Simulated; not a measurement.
Compare A (`F[C]1=[CH][GeH]1[F]`) with its isomer B (`F[C]1=[C](F)[GeH2]1`).

Computed with an electronic-structure code on PBE0-D4/def2-TZVP structures; ΔE is electronic, products minus reactants. CCSD(T)/CBS is the MP2 limit (def2-TZVPP, def2-QZVPP) plus CCSD(T) − MP2 in def2-TZVPP, frozen cores. Functionals use def2-TZVPP. B3LYP here is the variant with VWN-RPA as its local correlation; programs differ in this. For Ge outer-core shells are correlated without core-valence functions, which leaves a few kJ/mol of doubt a bond. Scalar relativity is left out up to krypton.

Task: Which is lower in electronic energy at CCSD(T)/CBS, and by how much? (An estimate is asked.)

Result: Computed: A, by 161.3 kJ/mol.

Task: Give E(B) − E(A) in kJ/mol with PBE-D4, ωB97M-V, MP2/def2-TZVPP, CCSD/def2-TZVPP, B2PLYP, B3LYP, B3LYP-D4. (An estimate is asked.)

Result: Computed: PBE-D4 139.0, ωB97M-V 155.3, MP2/def2-TZVPP 168.1, CCSD/def2-TZVPP 160.1, B2PLYP 158.4, B3LYP 150.5, B3LYP-D4 150.7. None reverses the order clearly.

Largest T1 diagnostic: 0.014.

From PBE to PBE0 (25 % exact exchange), in def2-TZVPP and without D4, E(B) − E(A) moves by +6.5 kJ/mol.

Wall times of runs on species here (7 atoms): PBE-D4/def2-TZVPP single point (2 runs), 1.6 to 1.9 s each; CCSD(T)/def2-TZVPP single point (2 runs), 80 to 94 s each. They ran on 4 threads of Arm Neoverse V1 or Arm Neoverse V2. The hosts were shared, and the program was a development build.
